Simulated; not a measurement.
## C2H8OSSi: which of these isomers lies lowest?

3 of its isomers, all singlets with charge 0: A = `CO[SiH2]SC`; B = `CSC[SiH2]O`; C = `[SiH3]OCCS`.

Shapes, held fixed at every level: PBE0-D4/def2-TZVP. Flexible molecules stand in one conformer, not always the lowest. Programs: an electronic-structure code.

Electronic energies in kJ/mol, without zero-point or thermal terms.

(1) From chemical knowledge, estimate the order of stability.

## Answers

(1) A < B < C in rising energy, over a span of 96 kJ/mol, by CCSD(T)/CBS estimate. All levels agree on that. The B − A difference spans +12.3 to +30.6 kJ/mol over the levels. The CBS estimate extrapolates MP2 from def2-TZVPP and def2-QZVPP and adds CCSD(T) − MP2 in the triple-zeta set, cores frozen.

```
               level                   kind  B − A   C − A
   PBE-D4/def2-TZVPP                    GGA  +15.5  +102.3
 BHLYP-D4/def2-TZVPP          global hybrid  +23.2   +98.0
  PBE0-D4/def2-TZVPP          global hybrid  +16.0  +100.9
      MP2/def2-TZVPP    perturbation theory  +12.3   +97.0
    CCSD(T)/def2-SVP  coupled cluster or CI  +29.3   +75.8
       CCSD/def2-SVP  coupled cluster or CI  +30.6   +75.9
     CCSD/def2-TZVPP  coupled cluster or CI  +17.8   +90.1
CCSD(T)/CBS estimate  coupled cluster or CI  +13.4   +96.0
```

Run times: 18 of the runs behind this (inputs of 13 atoms) took 3.4 s to 5.9 min of wall time each (median 10 s), on 2 to 4 threads of AMD EPYC 7R13 or Arm Neoverse V1 (where recorded), plus one NVIDIA H100 GPU for 5 of the runs. Some hosts and some GPUs were shared, and the program was a development build.
